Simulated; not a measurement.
Reaction (formal exchange of groups at a C–B bond): `CCBNC` + `CC(C)[O][GaH][Cl]` → `C[CH2][Ga]([Cl])[O]C(C)C` + `BNC`

Isolated molecules relaxed with PBE0-D4/def2-TZVP; ΔE leaves out vibrations. CCSD(T)/CBS adds triple-zeta CCSD(T) − MP2 to the extrapolated MP2 energy (def2 sets, frozen cores). For Ga outer-core shells are correlated without core-valence functions, which leaves a few kJ/mol of doubt a bond. Scalar relativity is left out up to krypton. One conformer a species, not always the lowest.

| level | ΔE (kJ/mol) |
| --- | --- |
| MP2/def2-TZVPP | 0.3 |
| HF/def2-QZVPP | 11.2 |
| MP2/def2-QZVPP | -0.8 |
| SCS-MP2/def2-QZVPP | 0.2 |

(1) What does CCSD(T)/CBS give? (Best estimate.)

Largest T1 diagnostic among the species: 0.013.

Results:

(1) The program gave: +0.6 kJ/mol. The listed levels differ from it by -0.3, 10.6, -1.4, -0.4 kJ/mol.

In def2-TZVPP, CCSD(T) changes the Hartree–Fock value by −7.4 kJ/mol (the triples alone add −1.1 kJ/mol) and MP2 changes it by −10.1 kJ/mol.

CCSD(T)/CBS has its own doubt, a few kJ/mol and more with outer-core shells, so smaller differences from it don't rank the levels.

Wall times of runs on species here: CCSD(T)/def2-TZVPP single point (4 runs), 10 s to 14 min each. They ran on 2 to 4 threads of various AMD EPYC and Arm Neoverse processors, plus one NVIDIA H100 GPU for 2 of the runs. Shared hosts and GPUs; development build.
